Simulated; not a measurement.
Trial structure: [GeH3]+ (intended: bonds Ge1–H2, Ge1–H3, Ge1–H4), bond Ge1-H4 stretched by 1.4 A.

```xyz
4

Ge    -0.3489     0.0330    -0.0002
H     -1.2363    -1.2170     0.0075
H     -0.9866     1.4273    -0.0105
H      2.5719    -0.2432     0.0031
```
Charge +1, spin multiplicity 1.

Level of theory: Hartree-Fock/def2-TZVP, restricted.

After 10 energy evaluations the energy has fallen by 105.4 kcal/mol and the intended bonds are there. Against the start: Newly counted as bonds: Ge1–H4 (2.93 → 1.51 Å). The end point (D3h): minimum.

Final geometry:
Distances (Å): Ge1–H2 1.513, Ge1–H3 1.513, Ge1–H4 1.513; angles (°): H2–Ge1–H3 120.0, H2–Ge1–H4 120.0, H3–Ge1–H4 120.0.

Bonds are judged by distance (1.2 times the sum of covalent radii, 1.32 for bridging hydrogen, 1.5 where pieces are held stiffly; atoms across a flat four-ring of two O, N, S or halogen bridges, and doubly bridged s-block atoms, are not joined).
